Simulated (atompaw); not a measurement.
# LDA (PW92) PAW (atompaw) dataset for copper (Cu), scalar-relativistic all-electron reference.

```json
{"Element": "Cu", "Generator": "atompaw 4.2.0.5", "Type": "PAW", "Functional": "LDA (PW92)", "Relativity": "scalar-relativistic", "Frozen core": "[Ne]", "Valence charge": "19", "Reference configuration": "3s2 3p6 3d10 4s0.5 4p0 (charge +0.5)", "Partial waves": "3s (bound); 4s (bound); 3p (bound); 4p (bound, empty); 3d (bound); 3d channel at 2.7 Ry", "Local potential": "bessel scheme, radius 0.95 bohr", "Core correction": "smooth core density matched at 1.00 bohr", "Augmentation charge": "sinc compensation charge, radius 1.10 bohr; PAW radius 1.20 bohr; waves and projectors: bloechl"}
```

All-electron outer shells of the reference configuration (LDA (PW92), scalar-relativistic, ld1.x):

| shell | level (eV) | outermost node (bohr) | outermost maximum (bohr) |
| --- | --- | --- | --- |
| 2p | -920.45 | – | 0.16 |
| 3s | -118.28 | 0.29 | 0.61 |
| 3p | -76.18 | 0.26 | 0.62 |
| 3d | -9.46 | – | 0.60 |
| 4s | -8.39 | 0.89 | 2.19 |
| 4p | -3.55 | 0.97 | 2.99 |

Does this generation succeed?

No. atompaw 4.2.0.5 stopped with "atompaw: terminating projector 1000": the iteration for the Blöchl projector did not settle.

Run time: the atompaw run behind this lasted 2 s of wall time on one thread (processor not recorded).
